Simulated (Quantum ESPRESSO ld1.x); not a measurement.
Problem. The mean radii <r> (bohr) of the occupied orbitals of an atom or ion are listed with their occupations. Calculated with ld1.x of Quantum ESPRESSO 7.5: Dirac Kohn-Sham, BLYP, spin-unpolarised, spherical densities, point nucleus.

orbital  occ.      <r>
1s1/2       2  0.01553
2s1/2       2  0.06464
2p1/2       2  0.05290
2p3/2       4  0.06207
3s1/2       2   0.1680
3p1/2       2   0.1586
3p3/2       4   0.1753
3d3/2       4   0.1520
3d5/2       6   0.1570
4s1/2       2   0.3693
4p1/2       2   0.3697
4p3/2       4   0.4042
4d3/2       4   0.4062
4d5/2       6   0.4170
4f5/2       6   0.4201
4f7/2       8   0.4256
5s1/2       2   0.7788
5p1/2       2   0.8133
5p3/2       4   0.8787
5d3/2     0.8   0.9720
5d5/2     1.2   0.9917

Name the element and its charge. Open shells, if any, are shared by 2j + 1.

Solution. Z = 84, polonium, charge +14: Po14+ in [Xe] 4f14 5d2. The 1s radius gives Z: for a bare nucleus <r> = (2 gamma + 1)/(2Z) with gamma = sqrt(1 - (Z/c)^2), 0.01536 bohr for Z = 84, and screening makes it slightly larger (0.01553 here). The occupations add up to 70, and the charge is Z minus that.

Time and hardware: the run behind this took 1.4 s of wall time on one thread (processor not recorded).
